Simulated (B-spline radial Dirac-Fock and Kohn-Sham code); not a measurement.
# Form factor and incoherent scattering function of Th

System: the Th atom, [Rn] 5f1 6d2 7s1 (an excited configuration).

Level of theory: relativistic Hartree-Fock (Dirac-Fock) wave functions, averaged over the configuration; a B-spline atomic structure program. f₀ is the Fourier transform of the spherical electron density, S the Waller-Hartree incoherent function, and s = sin θ/λ.

```csv
s (Å⁻¹),f₀,S
0,90.000,0.000
0.05,88.162,2.262
0.1,84.120,5.778
0.15,79.617,9.032
0.2,75.171,12.130
0.25,70.935,15.069
0.3,67.006,17.857
0.35,63.413,20.424
0.4,60.128,22.730
0.45,57.099,24.823
0.5,54.281,26.786
0.6,49.170,30.517
0.7,44.684,34.039
0.8,40.780,37.314
0.9,37.393,40.313
1,34.426,43.012
1.1,31.786,45.408
1.2,29.402,47.532
1.4,25.250,51.199
1.6,21.844,54.404
1.8,19.165,57.324
2,17.142,60.021
2.5,14.015,65.860
3,11.980,70.323
3.5,10.124,73.570
4,8.441,75.999
5,6.113,79.492
6,4.980,81.920
```

f₀ starts at the number of electrons, 90, and has fallen to half at s ≈ 0.69 Å⁻¹. The sum of ⟨r²⟩ over the electrons is 109.9 bohr². It fixes the forward electron scattering factor, f_e(0) = (a₀/3)Σ⟨r²⟩ = 19.393 Å.

Values without a named source are computed, but for edge energies of neutral atoms, which are taken from tables.
